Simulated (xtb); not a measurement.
C4H14Ga2, singlet, at the geometry of the source list (GFN-xTB shapes and energies of metal compounds can be far from the true ones).

xtb was given this input:
```
$ xtb coord --gfn 0 --json

# file coord
$coord
      2.6497739720       0.0188972612       0.0213539052  ga
     -2.6750963020       0.0285348645      -0.0351489059  ga
     -0.0204090421       2.3799210814      -0.0086927402  h
      4.1175242529      -0.0062360962       3.5676139507  c
      3.9410238329      -1.8836790010       4.4181796794  h
      3.1161583795       1.3422724663       4.7759048348  h
      6.1210118903       0.5036120122       3.5570314844  h
      4.1197919243      -0.0020786987      -3.5135677835  c
      4.9108312801      -1.8585456436      -3.9750389032  h
      5.6264705635       1.4006650036      -3.7267288904  h
      2.6335223273       0.4248104328      -4.8887214844  h
     -0.0200310969      -2.3062217625      -0.0408180843  h
     -4.0774620591      -0.0066140414       3.5262289486  c
     -5.1727473209      -1.7221074174       3.8930247893  h
     -5.3076737662       1.6185504257       3.8807415695  h
     -2.5072886222       0.0597153455       4.8722808671  h
     -4.1562636385       0.0085037676      -3.5693147042  c
     -4.5332640004      -1.9292214006      -4.1927353527  h
     -2.8308097347       0.8679512090      -4.9062959374  h
     -5.9350628396       1.0614591642      -3.6552972429  h
$end
```

Q: What is the computed partial charges in atom order (xtb with GFN0-xTB)?

A: Ga1 0.47, Ga2 0.47, H3 -0.09, C4 -0.54, H5 0.12, H6 0.11, H7 0.12, C8 -0.54, H9 0.12, H10 0.12, H11 0.11, H12 -0.09, C13 -0.54, H14 0.12, H15 0.12, H16 0.11, C17 -0.54, H18 0.12, H19 0.11, H20 0.12

Q: Predict the total energy from GFN0-xTB.

A: -18.7006 Eh

Q: Give the HOMO-LUMO gap at the level GFN0-xTB.

A: 3.97 eV
